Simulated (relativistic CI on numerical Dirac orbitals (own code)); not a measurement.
## Calculated levels, Cf⁴⁺

Method of calculation: Dirac-Coulomb-Breit CI, separate exchange-only KLI orbitals for each configuration, a model potential for QED, valence Slater integrals scaled by 0.8 (own radial code, finite nucleus).

Configuration list (outside the closed core [Rn]): 5f⁸.

The lowest level is 5f⁸ ⁷F6, with 68 % of that term; Hund's rules for 5f⁸ give ⁷F with J = 6, in agreement.

```tsv
No.	Configuration	Term	J	E (cm⁻¹)	%	Next component (%)	jj configuration (%)
1	5f⁸	⁷F	6	0.0	68	25 ⁵G	5f5/2^5 5f7/2^3 (38)
2	5f⁸	⁷F	4	4551.7	41	30 ⁵D	5f7/2^2 (47)
3	5f⁸	⁷F	5	6011.9	78	14 ⁵G	5f5/2^5 5f7/2^3 (52)
4	5f⁸	⁷F	3	8877.3	65	20 ⁵D	5f5/2^5 5f7/2^3 (56)
5	5f⁸	⁷F	2	9073.4	54	24 ⁵D	5f5/2^4 5f7/2^4 (35)
6	5f⁸	⁷F	1	11293.5	68	24 ⁵D	5f5/2^5 5f7/2^3 (47)
7	5f⁸	⁷F	0	11467.2	65	26 ⁵D	5f5/2^4 5f7/2^4 (45)
8	5f⁸	³H	6	15949.4	20	15 ³K	5f7/2^2 (54)
9	5f⁸	⁷F	4	17523.2	48	20 ⁵D	5f5/2^4 5f7/2^4 (44)
10	5f⁸	⁵L	10	20839.8	62	28 ³M	5f5/2^5 5f7/2^3 (75)
11	5f⁸	⁵D	4	20916.7	30	18 ⁵G	5f5/2^5 5f7/2^3 (52)
12	5f⁸	⁵H	7	21862.9	24	21 ⁵L	5f5/2^5 5f7/2^3 (89)
13	5f⁸	⁵H	5	22772.6	31	21 ⁵G	5f5/2^5 5f7/2^3 (67)
14	5f⁸	³P	2	23296.3	37	32 ⁷F	5f7/2^2 (36)
15	5f⁸	⁵L	8	24048.4	37	22 ³K	5f5/2^5 5f7/2^3 (71)
16	5f⁸	⁵G	3	24167.5	40	20 ⁵H	5f5/2^5 5f7/2^3 (66)
17	5f⁸	⁵L	9	24539.1	60	18 ⁵K	5f5/2^5 5f7/2^3 (52)
18	5f⁸	⁵L	6	25176.5	33	21 ³K	5f5/2^4 5f7/2^4 (48)
19	5f⁸	⁵G	2	26252.3	65	24 ³F	5f5/2^5 5f7/2^3 (52)
20	5f⁸	⁵F	5	27614.2	29	25 ⁵G	5f5/2^5 5f7/2^3 (82)
21	5f⁸	³H	6	28110.4	25	23 ⁵I	5f5/2^5 5f7/2^3 (57)
22	5f⁸	³P	0	28719.0	38	36 ¹S	5f5/2^5 5f7/2^3 (36)
23	5f⁸	⁵L	7	28736.2	33	28 ⁵H	5f5/2^4 5f7/2^4 (65)
24	5f⁸	⁵D	3	29689.1	39	22 ⁵F	5f5/2^5 5f7/2^3 (40)
25	5f⁸	⁵F	4	29861.2	35	20 ⁵G	5f5/2^4 5f7/2^4 (50)
26	5f⁸	³H	5	29876.5	24	22 ³G	5f5/2^5 5f7/2^3 (61)
27	5f⁸	³I	7	30783.5	27	21 ⁵H	5f5/2^4 5f7/2^4 (50)
28	5f⁸	⁵I	8	31829.5	43	39 ⁵L	5f5/2^4 5f7/2^4 (72)
29	5f⁸	⁵D	2	32466.7	29	28 ⁵P	5f5/2^5 5f7/2^3 (59)
30	5f⁸	⁵I	4	32489.2	35	27 ³H	5f5/2^4 5f7/2^4 (52)
```

Energies count from the lowest computed level. Filled j subshells are mostly left out of the jj labels.

The mean weight of the leading LS term, summed over parents, in these 30 levels is 43 %, and that of the leading jj configuration (from the same eigenvectors) 55 %, so jj coupling describes them better and the LS labels are nominal.

One configuration and one scale for all Slater integrals: terms of lower spin can come out thousands of cm⁻¹ low, and their order can be wrong.

LS names give the leading component of a level, which can be under half, so a name can repeat, a term be missing and a line seem to break the LS rules.

Cost: the run behind this took 0.61 s of wall time on one thread (processor not recorded).
